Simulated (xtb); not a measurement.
xtb input (GFN2-xTB):

```bash
xtb mol.xyz --gfn 2 --sp --chrg 0 --uhf 1
```
mol.xyz:
```
10

C     -0.76576458    -1.30630855    -0.32739277
B     -0.00327048    -0.00557907    -0.00139825
N     -0.63673156     1.00667682     0.77251040
N      1.32614165     0.16937952    -0.47776201
H     -1.77995441    -1.49680381     0.00755381
H     -0.33598598    -2.11275336    -0.91219684
H     -0.20628342     1.87888941     1.02538921
H     -1.57310177     0.90704679     1.11981857
H      1.79445526    -0.52944253    -1.02518174
H      1.88593957     0.98641574    -0.30727388
```

Output:

```
           -------------------------------------------------
          |                Calculation Setup                |
           -------------------------------------------------

           -------------------------------------------------
          |                 G F N 2 - x T B                 |
           -------------------------------------------------

        Reference                      10.1021/acs.jctc.8b01176
      * Hamiltonian:
        H0-scaling (s, p, d)           1.850000    2.230000    2.230000
        zeta-weighting                 0.500000
      * Dispersion:
        s8                             2.700000
        a1                             0.520000
        a2                             5.000000
        s9                             5.000000
      * Repulsion:
        kExp                           1.500000    1.000000
        rExp                           1.000000
      * Coulomb:
        alpha                          2.000000
        third order                    shell-resolved
        anisotropic                    true
        a3                             3.000000
        a5                             4.000000
        cn-shift                       1.200000
        cn-exp                         4.000000
        max-rad                        5.000000

          ...................................................
          :                      SETUP                      :
          :.................................................:
          :  # basis functions                  22          :
          :  # atomic orbitals                  22          :
          :  # shells                           14          :
          :  # electrons                        23          :
          :  max. iterations                   250          :
          :  Hamiltonian                  GFN2-xTB          :
          :  restarted?                      false          :
          :  GBSA solvation                  false          :
          :  PC potential                    false          :
          :  electronic temp.          300.0000000     K    :
          :  accuracy                    1.0000000          :
          :  -> integral cutoff          0.2500000E+02      :
          :  -> integral neglect         0.1000000E-07      :
          :  -> SCF convergence          0.1000000E-05 Eh   :
          :  -> wf. convergence          0.1000000E-03 e    :
          :  Broyden damping             0.4000000          :
          :  net charge                          0          :
          :  unpaired electrons                  1          :
          ...................................................

 iter      E             dE          RMSdq      gap      omega  full diag
   1    -12.2635135 -0.122635E+02  0.620E+00    7.84       0.0  T
   2    -12.3619789 -0.984654E-01  0.482E+00    4.80       1.0  T
   3    -12.3865327 -0.245538E-01  0.235E+00    6.49       1.0  T
   4    -12.3867066 -0.173877E-03  0.855E-01    6.03       1.0  T
   5    -12.3972758 -0.105693E-01  0.252E-01    6.16       1.0  T
   6    -12.3971097  0.166144E-03  0.203E-01    6.20       1.0  T
   7    -12.3974411 -0.331422E-03  0.252E-02    6.16       1.3  T
   8    -12.3974486 -0.748155E-05  0.670E-03    6.18       4.7  T
   9    -12.3974484  0.149363E-06  0.454E-03    6.18       7.0  T
  10    -12.3974487 -0.309096E-06  0.442E-04    6.17      71.6  T
  11    -12.3974487 -0.114511E-08  0.646E-05    6.17     489.7  T

   *** convergence criteria satisfied after 11 iterations ***

         #    Occupation            Energy/Eh            Energy/eV
      -------------------------------------------------------------
         1        2.0000           -0.5727539             -15.5854
       ...           ...                  ...                  ...
         6        2.0000           -0.4941638             -13.4469
         7        2.0000           -0.4516203             -12.2892
         8        2.0000           -0.4313902             -11.7387
         9        2.0000           -0.4067865             -11.0692
        10        2.0000           -0.4005912             -10.9006
        11        2.0000           -0.3560818              -9.6895
        12        1.0000           -0.3072701              -8.3612 (HOMO)
        13                         -0.0803694              -2.1870 (LUMO)
        14                          0.0403215               1.0972
        15                          0.1001287               2.7246
        16                          0.1688610               4.5949
        17                          0.2193530               5.9689
       ...                                ...                  ...
        22                          0.5649457              15.3730
      -------------------------------------------------------------
                  HL-Gap            0.2269007 Eh            6.1743 eV
             Fermi-level           -0.2627479 Eh           -7.1497 eV

 SCC (total)                   0 d,  0 h,  0 min,  0.004 sec
 SCC setup                      ...        0 min,  0.000 sec (  1.896%)
 Dispersion                     ...        0 min,  0.000 sec (  1.194%)
 classical contributions        ...        0 min,  0.000 sec (  0.393%)
 integral evaluation            ...        0 min,  0.000 sec ( 13.374%)
 iterations                     ...        0 min,  0.002 sec ( 50.694%)
 molecular gradient             ...        0 min,  0.001 sec ( 29.104%)
 printout                       ...        0 min,  0.000 sec (  2.992%)

         :::::::::::::::::::::::::::::::::::::::::::::::::::::
         ::                     SUMMARY                     ::
         :::::::::::::::::::::::::::::::::::::::::::::::::::::
         :: total energy             -12.233477369273 Eh    ::
         :: gradient norm              0.014198887128 Eh/a0 ::
         :: HOMO-LUMO gap              6.174283058973 eV    ::
         ::.................................................::
         :: SCC energy               -12.397445358939 Eh    ::
         :: -> isotropic ES            0.046366619800 Eh    ::
         :: -> anisotropic ES          0.008233927283 Eh    ::
         :: -> anisotropic XC          0.007191931089 Eh    ::
         :: -> dispersion             -0.003942576825 Eh    ::
         :: repulsion energy           0.163967989666 Eh    ::
         :: add. restraining           0.000000000000 Eh    ::
         :: total charge               0.000000000000 e     ::
         :::::::::::::::::::::::::::::::::::::::::::::::::::::

           -------------------------------------------------
          |                Property Printout                |
           -------------------------------------------------

    * Orbital Energies and Occupations

         #    Occupation            Energy/Eh            Energy/eV
      -------------------------------------------------------------
         1        2.0000           -0.5727539             -15.5854
         2        2.0000           -0.5699576             -15.5093
         3        2.0000           -0.5407129             -14.7135
         4        2.0000           -0.5062866             -13.7768
         5        2.0000           -0.4943395             -13.4517
         6        2.0000           -0.4941638             -13.4469
         7        2.0000           -0.4516203             -12.2892
         8        2.0000           -0.4313902             -11.7387
         9        2.0000           -0.4067865             -11.0692
        10        2.0000           -0.4005912             -10.9006
        11        2.0000           -0.3560818              -9.6895
        12        1.0000           -0.3072701              -8.3612 (HOMO)
        13                         -0.0803694              -2.1870 (LUMO)
Note: The following floating-point exceptions are signalling: IEEE_UNDERFLOW_FLAG IEEE_DENORMAL
normal termination of xtb
        14                          0.0403215               1.0972
        15                          0.1001287               2.7246
        16                          0.1688610               4.5949
        17                          0.2193530               5.9689
        18                          0.2199682               5.9856
        19                          0.2851799               7.7601
        20                          0.3850873              10.4788
        21                          0.5177188              14.0878
        22                          0.5649457              15.3730
      -------------------------------------------------------------
                  HL-Gap            0.2269007 Eh            6.1743 eV
             Fermi-level           -0.2627479 Eh           -7.1497 eV

     #   Z          covCN         q      C6AA      α(0)
     1   6 C        2.753    -0.167    32.320     9.309
     2   5 B        2.582     0.261    18.188     7.265
     3   7 N        2.562    -0.351    29.066     8.007
     4   7 N        2.562    -0.351    29.066     8.007
     5   1 H        0.925     0.019     2.747     2.592
     6   1 H        0.925     0.019     2.747     2.592
     7   1 H        0.860     0.139     1.475     1.903
     8   1 H        0.861     0.146     1.430     1.873
     9   1 H        0.861     0.146     1.430     1.873
    10   1 H        0.860     0.139     1.475     1.903

 Mol. C6AA /au·bohr⁶  :        829.924963
 Mol. C8AA /au·bohr⁸  :      18530.271177
 Mol. α(0) /au        :         45.323681

Wiberg/Mayer (AO) data.
largest (>0.10) Wiberg bond orders for each atom

 ---------------------------------------------------------------------------
     #   Z sym  total        # sym  WBO       # sym  WBO       # sym  WBO
 ---------------------------------------------------------------------------
     1   6 C    3.256 --     2 B    1.132     6 H    0.989     5 H    0.989
     2   5 B    3.547 --     3 N    1.200     4 N    1.200     1 C    1.132
     3   7 N    3.281 --     2 B    1.200     8 H    0.967     7 H    0.967
     4   7 N    3.281 --     2 B    1.200     9 H    0.967    10 H    0.967
     5   1 H    1.000 --     1 C    0.989
     6   1 H    1.000 --     1 C    0.989
     7   1 H    0.981 --     3 N    0.967
     8   1 H    0.979 --     3 N    0.967
     9   1 H    0.979 --     4 N    0.967
    10   1 H    0.981 --     4 N    0.967
 ---------------------------------------------------------------------------

Topologies differ in total number of bonds
Writing topology from bond orders to xtbtopo.mol

molecular dipole:
                 x           y           z       tot (Debye)
 q only:        0.210       0.358       0.090
   full:        0.245       0.419       0.105       1.262
molecular quadrupole (traceless):
                xx          xy          yy          xz          yz          zz
 q only:        1.079      -0.526      -0.376      -1.482       0.932      -0.703
  q+dip:        2.025       0.341       0.526      -2.843       2.655      -2.551
   full:        1.781       0.019       0.202      -2.488       2.144      -1.984

           -------------------------------------------------
          | TOTAL ENERGY              -12.233477369273 Eh   |
          | GRADIENT NORM               0.014198887128 Eh/α |
          | HOMO-LUMO GAP               6.174283058973 eV   |
           -------------------------------------------------

------------------------------------------------------------------------
------------------------------------------------------------------------
 total:
 SCF:
```
